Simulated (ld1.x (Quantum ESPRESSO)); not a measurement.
**PBEsol PAW dataset for Po, fully relativistic all-electron reference.**

polonium, PAW, made with ld1.x (Quantum ESPRESSO) 7.5 (PBEsol, fully relativistic). Core [Kr] 4d10 4f14, reference 5s2 5p6 5d10 6s2 6p4. Waves: 5s (bound): rcut 1.05, rcutus 1.15 bohr; 6s (bound): rcut 1.05, rcutus 1.15 bohr; 5p (bound): rcut 1.30, rcutus 1.50 bohr; 6p (bound): rcut 1.30, rcutus 1.50 bohr; 5d (bound): rcut 1.50, rcutus 1.85 bohr; 5d channel at 1.8 Ry: rcut 1.50, rcutus 1.85 bohr. Local part: all-electron potential smoothed inside 1.20 bohr (lloc = -1). Core correction: Bessel-smoothed model core, default radius (core density twice the valence density). Augmentation charge: BESSEL, radius 0.90 bohr.

Open shells are filled in proportion to 2j + 1 (rel_dist='average').

All-electron outer shells of the reference configuration (PBEsol, scalar-relativistic, ld1.x):

| shell | level (eV) | outermost node (bohr) | outermost maximum (bohr) |
| --- | --- | --- | --- |
| 4d | -458.73 | 0.18 | 0.38 |
| 4f | -173.17 | – | 0.34 |
| 5s | -171.91 | 0.43 | 0.76 |
| 5p | -106.14 | 0.47 | 0.83 |
| 5d | -33.20 | 0.50 | 0.99 |
| 6s | -16.97 | 0.96 | 1.79 |
| 6p | -5.65 | 1.11 | 2.30 |

**Question.** Does the generator finish with these settings?

**Answer.** Yes, a potential is produced and its reference levels are reproduced.

**Question.** Tests: 5s2 5p6 5d10 6s2 6p3; 5s2 5p6 5d10 6s2 6p2; 5s2 5p6 5d10 6s2 6p1; 5s2 5p6 5d10 6s2 6p0; 5s2 5p6 5d9 6s2 6p4; 5s2 5p6 5d10 6s0 6p6; 5s2 5p6 5d10 6s1 6p5. Which has the largest error in its energy relative to the reference configuration, and how large is it?

**Answer.** 5s2 5p6 5d9 6s2 6p4, with +148 meV (all-electron minus pseudo) on +39.51 eV.

The ghost test of this file was not conclusive.

Cost: the calculation behind this took 4.2 s (wall time) on one thread (processor not recorded).
